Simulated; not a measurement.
Reactions of C₂H₆GeO (`O=C[CH2][GeH3]`).

Computed with an electronic-structure code on PBE0-D4/def2-TZVP structures; ΔE is electronic, products minus reactants. CBS: MP2 limit from def2 TZ/QZ plus the TZ coupled-cluster correction, frozen cores. This one scheme is used for every species, atoms too. Functionals use def2-TZVPP. Open shells (•) are unrestricted, without spin–orbit coupling. Spin–orbit coupling would lower the free atoms: a little for C, O; clearly for Ge. Bonds to Br, Ga, Ge are less sure, by a few kJ/mol each and by 10 to 20 or more in all where they break to atoms, as the def2 sets lack core-valence functions. Scalar relativity is left out up to krypton. One conformer a species, not always the lowest.

| reaction | ωB97X-V (kcal/mol) | CCSD(T)/CBS(def2) (kcal/mol) |
| --- | --- | --- |
| `O=C[CH2][GeH3]` + `BOC(C)=O` → `BO[C](=O)[GeH3]` + `CCC=O` | 10.4 | 10.6 |
| `O=C[CH2][GeH3]` + SiH₄ → `O=CC[SiH3]` + GeH₄ | -1.5 | -0.6 |
| `O=C[CH2][GeH3]` + `C[O][GaH][OH]` → `[OH][GaH][GeH3]` + `COCC=O` | 21.0 | 23.0 |
| `O=C[CH2][GeH3]` + `C1=CN1` → `[GeH3][CH2]N1C=C1` + `C=O` | 15.1 | 14.7 |
| `O=C[CH2][GeH3]` + `BrCBr` → `[GeH3][Br]` + `O=CCCBr` | -29.0 | -27.8 |
| `O=C[CH2][GeH3]` + `C[SiH2][GeH3]` → `[GeH3][SiH2][GeH3]` + `CCC=O` | 1.7 | 2.2 |
| `O=C[CH2][GeH3]` + `[SH][GeH3]` → `[GeH3][S][GeH3]` + `CC=O` | -14.5 | -14.4 |
| `O=C[CH2][GeH3]` → `C[CH2][Ge][OH]` | -18.6 | -22.2 |
| `O=C[CH2][GeH3]` + HCl → `Cl[CH2][GeH3]` + `C=O` | 17.0 | 17.1 |
| `O=C[CH2][GeH3]` → 2 C• + Ge• + 6 H• + O• | 860.3 | 858.7 |

Largest T1 diagnostic: 0.015, for `BO[C](=O)[GeH3]`.

Wall-clock times of runs on species here (2 to 12 atoms): PBE0-D4/def2-TZVPP single point (24 runs), 0.2 to 11 s each on 2 to 4 threads; PBE0-D4/def2-TZVP vibrational analysis (21 runs), 1.5 s to 2.8 min each on 2 to 4 threads, plus one NVIDIA H100 GPU for one of the runs. They ran on various AMD EPYC, Arm Neoverse and Intel Xeon processors (where recorded). Some hosts and some GPUs were shared, so the times are rough. The program was a development build.
